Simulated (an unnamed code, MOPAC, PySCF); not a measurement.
Torsion H5–O1–B2–Se4 in BClH2OSe (SMILES OB(Cl)[SeH]); at each angle all else is relaxed with GFN2-xTB, and the levels are single points there.
Geometry at 180° (charge 0, multiplicity 1):
```json
[
 {"atom": "O", "x (Å)": "-0.8708", "y (Å)": "-0.6681", "z (Å)": "-0.4473"},
 {"atom": "B", "x (Å)": "-0.6548", "y (Å)": "0.5546", "z (Å)": "0.0296"},
 {"atom": "Cl", "x (Å)": "-1.5273", "y (Å)": "1.2228", "z (Å)": "1.3752"},
 {"atom": "Se", "x (Å)": "0.7066", "y (Å)": "1.5978", "z (Å)": "-0.8531"},
 {"atom": "H", "x (Å)": "-1.5359", "y (Å)": "-1.2309", "z (Å)": "-0.0471"},
 {"atom": "H", "x (Å)": "1.0483", "y (Å)": "0.5881", "z (Å)": "-1.8166"}
]
```

On the grid 0° to 330°, 90° is the highest and 180° the lowest point at MP2/CBS(def2-TZVPP, def2-QZVPP) + ΔCCSD(T)/def2-TZVPP.

Cores are frozen in the correlated methods. Filled d and f shells under p-block atoms count as core. CBS(a, b) extrapolates the correlation energy as X⁻³ and adds the Hartree–Fock energy of set b. Rows in 3-21G, 6-31G*, STO-3G carry no dispersion term and start afresh at each structure (6-31G* with six Cartesian d functions); the Pople sets are all-electron and without relativity. MP2/6-31G* freezes PySCF's default core, which leaves 3d correlated. The state reached by AM1 isn't checked.

The values were computed with the unnamed code (Gaussian basis) for Hartree–Fock, density functionals and correlated methods; MOPAC for AM1 (differences of heats of formation); PySCF for 3-21G rows, 6-31G* rows, STO-3G rows, the dispersion terms. Values without a source in brackets are computed.

Other levels give for the energy at 90° less that at 180°: PBE/def2-TZVPP 388.2; B3LYP/def2-TZVPP 388.2; B3LYP-D3(BJ)/def2-TZVPP 389.4; wB97M-V/def2-TZVPP 412.7; MP2/CBS(def2-TZVPP, def2-QZVPP) + ΔCCSD(T)/def2-TZVPP 419.9 meV.

Common cheap choices:

| level | energy at 90° less that at 180° (meV) | less 419.9 (MP2/CBS(def2-TZVPP, def2-QZVPP) + ΔCCSD(T)/def2-TZVPP) |
|---|---|---|
| AM1 | 712.1 | 292.2 |
| HF/STO-3G | 730.6 | 310.8 |
| HF/3-21G | 379.1 | -40.7 |
| HF/6-31G* | 441.6 | 21.8 |
| BP86/6-31G* | 424.0 | 4.1 |
| B3LYP/6-31G* | 430.3 | 10.5 |
| M06-2X/6-31G* | 440.6 | 20.7 |
| MP2/6-31G* | 481.4 | 61.5 |

The unnamed code is a program for electronic structure.
